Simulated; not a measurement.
U, configuration [Rn] 5f2 6d1 7s1 7p2 (not the ground configuration).

Calculated with a radial shooting solver on a logarithmic mesh with Libxc functionals: Dirac Kohn-Sham, LDA (Slater exchange, Perdew-Wang correlation), spin-unpolarised, spherical densities, point nucleus; open shells fill j = l - 1/2 first.

Energy parts (Ry):
total: -56137.1303
kinetic: 68877.1105
electron-nucleus: -144984.3036
Hartree: 20898.2525
exchange-correlation: -928.1897

Orbitals (lengths in bohr, moments of r in powers of bohr; r(90%) holds 90 % of the orbital's charge):
orbital  occ.  eigenvalue (Ry)      <r^2>       <r^4>      <r>  r(90%)  small-component weight
1s1/2       2        -8507.947  0.0002616   1.957e-07  0.01364  0.0253                1.28e-01
2s1/2       2        -1589.421   0.003856  0.00002658  0.05652  0.0894                3.00e-02
2p1/2       2        -1532.663   0.002658  0.00001522  0.04577  0.0775                3.02e-02
2p3/2       4        -1251.472   0.003823  0.00002874  0.05601  0.0911                2.55e-02
3s1/2       2        -401.5773    0.02496   0.0009464   0.1472   0.217                1.03e-02
3p1/2       2        -375.8030    0.02242   0.0008030   0.1383   0.209                1.03e-02
3p3/2       4        -311.0214    0.02856    0.001276   0.1567   0.235                8.89e-03
3d3/2       4        -270.2077    0.02142   0.0008078   0.1351   0.210                8.78e-03
3d5/2       6        -257.0630    0.02305   0.0009224   0.1405   0.217                8.44e-03
4s1/2       2        -102.6496     0.1158     0.01925   0.3201   0.459                3.74e-03
4p1/2       2        -91.05599     0.1156     0.01961   0.3184   0.462                3.64e-03
4p3/2       4        -74.14630     0.1433     0.02995   0.3551   0.513                3.11e-03
4d3/2       4        -55.68167     0.1427     0.03144   0.3518   0.522                2.90e-03
4d5/2       6        -52.57314     0.1515     0.03534   0.3628   0.537                2.77e-03
4f5/2       6        -28.28782     0.1453     0.03778   0.3521   0.546                2.43e-03
4f7/2       8        -27.47784     0.1497     0.03999   0.3575   0.554                2.38e-03
5s1/2       2        -23.24476     0.4975      0.3473   0.6670   0.942                1.21e-03
5p1/2       2        -18.73789     0.5409      0.4179   0.6939   0.988                1.11e-03
5p3/2       4        -14.70727     0.6712      0.6440   0.7733    1.10                9.29e-04
5d3/2       4         -8.11570     0.8510       1.092   0.8657    1.26                7.38e-04
5d5/2       6         -7.51649     0.9068       1.242   0.8937    1.30                6.98e-04
5f5/2       2         -0.71165      2.291       11.05    1.372    2.19                3.22e-04
5f7/2       0         -0.64354      2.418       12.50    1.407    2.25                3.08e-04
6s1/2       2         -3.93134      2.362       7.957    1.455    2.06                3.03e-04
6p1/2       2         -2.59820      2.935       12.66    1.617    2.32                2.45e-04
6p3/2       4         -1.89852      3.808       21.53    1.841    2.65                1.91e-04
6d3/2       1         -0.42119      8.641       130.6    2.725    4.15                8.63e-05
6d5/2       0         -0.36943      9.582       162.1    2.866    4.39                7.79e-05
7s1/2       1         -0.45884      15.44       358.3    3.706    5.37                4.71e-05
7p1/2       2         -0.21588      24.87       971.4    4.682    6.90                2.83e-05
7p3/2       0         -0.15116      33.41        1752    5.428    7.99                2.08e-05

The highest occupied level is 7p1/2 at -2.937 eV. The configuration is held as typed, so some empty levels lie below it. Summed over all electrons, <r^2> = 122.9 bohr^2, which gives a Langevin (diamagnetic) susceptibility term of -97.3 x 10^-6 cm^3/mol. The density falls to 0.001 e/bohr^3 at r = 5.72 bohr.

The calculation behind this needed 0.28 s of wall time on one thread (processor not recorded).
